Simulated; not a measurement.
`Cl[SiH2]C[SiH2]Cl` + HI → `Cl[SiH2]I` + `C[SiH2]Cl`  (ligand exchange at the Si–C bond)

Gas-phase electronic energies from the program, PBE0-D4/def2-TZVP geometries. CBS: MP2 limit from def2 TZ/QZ plus the TZ coupled-cluster correction, frozen cores. Functionals use def2-TZVPP. HSE06 is defined as in plane-wave codes. def2 core potentials past Kr. For I outer-core shells are correlated without core-valence functions, which leaves a few kJ/mol of doubt a bond. One conformer a species, not always the lowest.

**Question.** Is it downhill or uphill in electronic energy at CCSD(T)/CBS, and by how much? (Estimate.)

**Answer.** The calculation gave: Downhill: ΔE = -0.79 eV.

**Question.** What do these levels give: HSE06-D4, ωB97X-V, BLYP, RPA@PBE/def2-TZVPP, SCS-MP2/def2-TZVPP, CCSD/def2-TZVPP? (An estimate is asked.)

**Answer.** The program gave: HSE06-D4 -0.80, ωB97X-V -0.76, BLYP -0.81, RPA@PBE/def2-TZVPP -0.65, SCS-MP2/def2-TZVPP -0.76, CCSD/def2-TZVPP -0.71 eV.

Largest T1 diagnostic among the species: 0.009.

At CCSD(T), def2-SVP lies +0.12 eV from the extrapolated value and def2-TZVPP +0.09 eV. The D4 term adds +0.04 eV with B3LYP and +0.03 eV with PBE0; it sums over pairs of atoms, weighted by their polarisabilities, and B3LYP, whose exchange is more repulsive, gets the larger term. Leaving LDA and LC-ωPBE aside and taking each functional with its dispersion term where it has one, the values, not all of them listed here, spread over 0.07 eV, from r2SCAN0-D4 to CAM-B3LYP-D4. LDA lies +0.08 eV from PBE without D4.

B3LYP here is the variant with VWN-RPA as its local correlation; programs differ in this.

Wall-clock times of runs on species here (2 to 11 atoms): CCSD(T)/def2-SVP single point (4 runs), 0.35 to 13 s each on 2 threads; PBE0-D4/def2-TZVP vibrational analysis (4 runs), 3.6 to 90 s each on 2 threads, plus one NVIDIA H100 GPU for one of the runs. The processor wasn't recorded. Some GPUs were shared, and the program was a development build.
